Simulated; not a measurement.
Z-matrix (Å, degrees):
```
C
C 1 1.527
H 1 1.094 2 112.3
H 1 1.095 2 111.5 3 120.4
H 1 1.097 2 111.5 3 -120.4
C 2 1.530 1 111.2 3 176.1
Al 2 1.968 1 113.3 3 -57.6
H 2 1.101 1 107.8 3 58.9
H 6 1.096 2 111.5 1 61.5
H 6 1.097 2 111.4 1 -57.6
H 6 1.094 2 112.3 1 -178.0
N 7 1.771 2 119.7 1 2.7
H 7 1.590 2 123.3 1 -176.8
H 12 1.007 7 124.7 2 -179.7
H 12 1.007 7 125.1 2 0.1
```

Charge 0, multiplicity 1.

(1) List the B3LYP/def2-TZVPP orbital energies in eV. (Estimate.)

## Answers

(1) The calculation gave: Occupied: -1523.47, -388.62, -276.47, -276.45, -276.18, -111.51, -72.25, -72.07, -72.04, -22.39, -21.05, -18.54, -15.50, -12.94, -12.27, -11.99, -11.22, -10.91, -10.39, -9.23, -9.16, -8.71, -7.15, -6.88. Lowest empty: -0.47, 0.19, 0.88, 1.63, 2.07, 2.21, 2.44, 2.85.

B3LYP here is the variant with VWN-RPA as its local correlation; programs differ in this.
